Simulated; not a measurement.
Rb+, 36 electrons, occupied as [Kr]. All-electron calculation, Dirac Kohn-Sham, PBE, spin-unpolarised, spherical densities, point nucleus. Program: a radial shooting solver on a logarithmic mesh with Libxc functionals.

Normalised radial functions P(r) = r R(r) (large component), r in bohr:

r	4p3/2
0.004475	0.0035
0.005827	0.0057
0.007588	0.0093
0.00996	0.0153
0.01297	0.0244
0.01689	0.0383
0.02199	0.0588
0.02863	0.0876
0.03728	0.1256
0.04855	0.1710
0.06372	0.2180
0.08297	0.2486
0.108	0.2407
0.1407	0.1688
0.1832	0.0210
0.2385	-0.1776
0.3106	-0.3521
0.4077	-0.3971
0.5309	-0.2369
0.6913	0.0999
0.9001	0.4893
1.172	0.7720
1.526	0.8378
1.987	0.6905
2.609	0.4327
3.397	0.2095
4.423	0.0736
5.759	0.0171

4p3/2: eigenvalue -21.360 eV, 2 radial nodes at r = 0.189, 0.645 bohr, <r> = 1.73 bohr, 90 % of the charge inside 2.61 bohr.

The run behind this took 0.13 s (wall time) on one thread (processor not recorded).
